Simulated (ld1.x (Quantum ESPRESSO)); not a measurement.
**PBEsol ultrasoft dataset for hydrogen (H), non-relativistic all-electron reference.**

ld1.x (Quantum ESPRESSO) 7.5 was run on this input:

```
&input
   title='H', zed=1., rel=0, dft='PBESOL', iswitch=3,
   config='1s0.5 2p-2',
   nld=2, rlderiv=1.05, eminld=-3.0, emaxld=5.0, deld=0.02
 /
 &inputp
   pseudotype=3, tm=.true., lloc=-1, rcloc=0.75,
   nlcc=.false.,
   which_augfun='PSQ', rmatch_augfun=0.65,
   file_pseudopw='H.UPF', file_wfcaegen='ae.wfc', file_wfcncgen='nc.wfc', file_beta='beta', file_chi='chi', file_wfcusgen='us.wfc'
 /
4
1S  1  0   0.50   0.00  0.85  0.95  0.0
1S  1  0   0.00   0.05  0.85  0.95  0.0
2P  2  1  -2.00   0.15  0.60  0.80  0.0
2P  2  1  -2.00   2.30  0.60  0.80  0.0
 &test
   configts(1)='1s0.5'
 /
```

Command:

```bash
ld1.x < H.in > H.out
```

Resulting log (shortened: banner, matrices, multipoles, cross overlaps and the repeated all-electron block are left out):

```
Program LD1 v.7.5
     --------------------------- All-electron run ----------------------------

     H

     atomic number is  1.00
     dft =PBESOL   lsd =0 sic =0 latt =0  beta=0.20 tr2=1.0E-14
     Exchange-correlation= PBESOL
                           (   1   4  10   8   0   0   0)
     mesh = 929 r(mesh) =  99.48432 a.u. xmin = -7.00 dx = 0.01250
     1 Ry =  13.60569312 eV

     n l     nl                  e(Ry)          e(Ha)          e(eV)
     1 0     1S 1( 0.50)        -0.9131        -0.4565       -12.4231

     final scf error:  2.6E-15 reached in  14 iterations

     Etot =      -0.557477 Ry,      -0.278739 Ha,      -7.584865 eV

     Ekin =       0.546416 Ry,       0.273208 Ha,       7.434371 eV
     Encl =      -1.045360 Ry,      -0.522680 Ha,     -14.222842 eV
     Eh   =       0.163551 Ry,       0.081776 Ha,       2.225228 eV
     Exc  =      -0.222085 Ry,      -0.111043 Ha,      -3.021622 eV

     normalization and overlap integrals

     s(1S/1S) =  1.000000  <r> =   1.4339  <r2> =    2.7456  r(max) =   0.9512

     ------------------------ End of All-electron run ------------------------

     --------------------- Generating US pseudopotential ---------------------

      Generating local potential from pseudized AE potential:
      Matching radius rcloc =   0.7500

      Local pseudo, rcloc= 0.741 Estimated cut-off energy=    40.68 Ry
      Wfc-us  1S rcutus= 0.951  Estimated cut-off energy=    49.06 Ry
      Wfc-us  1S rcutus= 0.951  Estimated cut-off energy=    51.62 Ry
      Wfc-us  2P rcutus= 0.799  Estimated cut-off energy=   107.10 Ry
      Wfc-us  2P rcutus= 0.799  Estimated cut-off energy=   109.32 Ry

     Q pseudized with Bessel functions
     Expected ecutrho=     690.6369 due to l1=  0   l2=  1

     ------------------- End of pseudopotential generation -------------------

     Computing logarithmic derivative in   1.04474
     Computing logarithmic derivative in   1.04474
     Computing the partial wave expansion
     R is outside the sphere for l=    0 j= 0.00
     R is outside the sphere for l=    0 j= 0.00
     R is outside the sphere for l=    1 j= 0.00
     R is outside the sphere for l=    1 j= 0.00

     ---------------------- Testing the pseudopotential ----------------------

     H

     atomic number is  1.00   valence charge is  1.00
     dft =PBESOL   lsd =0 sic =0 latt =0  beta=0.20 tr2=1.0E-14
     mesh = 929 r(mesh) =  99.48432 xmin = -7.00 dx = 0.01250

     n l     nl             e AE (Ry)        e PS (Ry)    De AE-PS (Ry)
     1 0     1S   1( 0.50)       -0.91308       -0.91308        0.00000

     eps = 1.2E-17  iter =  1

     Etot =      -0.557477 Ry,      -0.278739 Ha,      -7.584865 eV
     Etotps =    -0.557579 Ry,      -0.278790 Ha,      -7.586251 eV

     Ekin =       0.515611 Ry,       0.257806 Ha,       7.015252 eV
     Encl =      -0.967528 Ry,      -0.483764 Ha,     -13.163886 eV
     Ehrt =       0.163642 Ry,       0.081821 Ha,       2.226465 eV
     Ecxc =      -0.222543 Ry,      -0.111272 Ha,      -3.027852 eV
     Epseu=      -0.046762 Ry,      -0.023381 Ha,      -0.636229 eV

     ---------------------- End of pseudopotential test ----------------------
```

Generation and configuration tests took about 0.41 s on one core of a shared server CPU.

Transferability test of the new file with ld1.x, input:

```
&input
   title='H', zed=1., rel=0, dft='PBESOL', iswitch=2,
   config='1s0.5 2p-2'
 /
 &test
   file_pseudo='H.UPF', nconf=2,
   configts(1)='1s0.5',
   configts(2)='1s1'
 /
```

```bash
ld1.x < H.test.in > H.test.out
```

Pseudopotential blocks of its output, shortened (energy terms left out):

```
     ---------------------- Testing the pseudopotential ----------------------

     n l     nl             e AE (Ry)        e PS (Ry)    De AE-PS (Ry)
     1 0     1S   1( 0.50)       -0.91308       -0.91308        0.00000

     eps = 2.0E-17  iter =  1

     Etot =      -0.557477 Ry,      -0.278739 Ha,      -7.584864 eV
     Etotps =    -0.557579 Ry,      -0.278790 Ha,      -7.586251 eV

     ---------------------- End of pseudopotential test ----------------------

          ---------------------- Testing the pseudopotential ----------------------

     n l     nl             e AE (Ry)        e PS (Ry)    De AE-PS (Ry)
     1 0     1S   1( 1.00)       -0.46539       -0.46823        0.00284

     eps = 8.6E-15  iter = 55

     Etot =      -0.899797 Ry,      -0.449899 Ha,     -12.242366 eV
     Etotps =    -0.900276 Ry,      -0.450138 Ha,     -12.248881 eV
     dEtot_ae =      -0.342320 Ry
     dEtot_ps =      -0.342697 Ry,   Delta E=       0.000377 Ry

     ---------------------- End of pseudopotential test ----------------------
```
